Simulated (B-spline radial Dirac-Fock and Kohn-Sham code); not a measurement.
**How the levels of californium move as electrons are removed**

Calculated with a radial B-spline solver, using Dirac-Fock (average of configuration) total-energy differences with a finite nucleus, the Breit interaction including its frequency dependence, and self-energy and vacuum-polarisation corrections. Each ion is free and in its tabulated ground configuration. The model has no electron correlation.

Reference: Cf³³⁺, [Kr] 4d10 4f14 5s2 5p3, with 1s 135993.5 eV, 2p1/2 26157.1 eV, 3s 7792.1 eV, 3p3/2 6146.5 eV, 3d3/2 5511.6 eV, Kα1 (K-L3) 115040.9 eV, Kβ1 (K-M3) 129847.0 eV, Lα1 (L3-M5) 15679.1 eV. Shifts from it, in eV (a dash: the subshell is empty, belongs to an open shell averaged over j, or its hole state is left out as unreliable):

```tsv
ion	configuration	1s	2p1/2	3s	3p3/2	3d3/2	Kα1	Kβ1	Lα1
Cf³⁴⁺	[Kr] 4d10 4f14 5s2 5p2	+56.2	+54.0	+50.0	+49.6	+50.3	+3.46	+6.57	+2.60
Cf³⁵⁺	[Kr] 4d10 4f14 5s2 5p1	+113.1	+108.0	+100.5	+99.8	+101.1	+7.02	+13.34	+5.27
Cf³⁶⁺	[Kr] 4d10 4f14 5s2	+170.8	+162.7	+151.6	+150.5	+152.5	+10.70	+20.32	+8.03
Cf³⁷⁺	[Kr] 4d10 4f14 5s1	+231.0	+220.7	+204.7	+204.5	+207.2	+13.57	+26.44	+10.80
Cf³⁸⁺	[Kr] 4d10 4f14	+293.3	+279.3	+259.3	+259.1	+262.4	+18.06	+34.25	+13.65
Cf³⁹⁺	[Kr] 4d10 4f13	+375.8	+363.1	+343.7	+342.7	+346.4	+16.35	+33.13	+13.91
Cf⁴⁰⁺	[Kr] 4d10 4f12	+459.8	+448.3	+429.4	+427.7	+431.9	+14.60	+32.09	+14.29
```

Over this range K (1s) moves by +459.8 eV and Kα1 by +14.6 eV: a line is a difference of two levels that shift in the same direction.
